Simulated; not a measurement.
The numbers below are computed, except where a source is named.
Species: Rg I. Configuration: [Rn] 5f14 6d10 7s1 (a chosen configuration; the ground configuration is not known). Level of theory: scalar-relativistic Kohn-Sham, PBE, spin-polarised, spherical densities, finite nucleus; open shells are filled with parallel spins first (spin-orbit coupling, left out, can overturn this in heavy ions); Fermi nuclear charge, rms radius 6.05 fm (estimated from 0.836 A^(1/3) + 0.57 fm) (a radial shooting solver on a logarithmic mesh with Libxc functionals).

Normalised radial functions P(r) = r R(r), r in bohr:

```
   r/bohr * 7s up (the largest magnitude, 0.719, reaches the edge; | marks zero)
0.0007229                             | *
0.0008416                             | *
0.0009876                             | *
  0.00115                             | *
 0.001349                             | *
 0.001571                             | *
 0.001843                             | *
 0.002146                             | *
 0.002518                             | *
 0.002932                             | *
  0.00344                             | *
 0.004005                             | *
   0.0047                             | *
 0.005471                             | *
 0.006421                             | *
 0.007475                             |*
 0.008772                             |*
  0.01021                             *
  0.01198                            *|
  0.01406                            *|
  0.01637                           * |
  0.01921                          *  |
  0.02237                          *  |
  0.02625                          *  |
  0.03056                          *  |
  0.03586                           * |
  0.04174                            *|
  0.04899                             |*
  0.05703                             |  *
  0.06692                             |   *
  0.07791                             |    *
  0.09143                             |   *
   0.1064                             | *
   0.1249                            *|
   0.1454                         *   |
   0.1706                       *     |
   0.1986                       *     |
   0.2331                          *  |
   0.2714                             | *
   0.3185                             |      *
   0.3737                             |        *
   0.4351                             |      *
   0.5106                             |*
   0.5944                       *     |
   0.6975                 *           |
    0.812                *            |
   0.9529                    *        |
    1.109                            *|
    1.302                             |        *
    1.516                             |                 *
    1.779                             |                       *
     2.07                             |                          *
     2.43                             |                         *
    2.829                             |                      *
    3.319                             |                 *
    3.864                             |            *
    4.535                             |       *
    5.279                             |    *
    6.195                             |  *
    7.212                             |*
    8.464                             *
```

7s up: eigenvalue -8.609 eV, 6 radial nodes at r = 0.0104, 0.0454, 0.118, 0.255, 0.519, 1.13 bohr, <r> = 2.57 bohr, 90 % of the charge inside 3.80 bohr.

Timing: the run behind this took 0.34 s of wall time on one thread (processor not recorded).
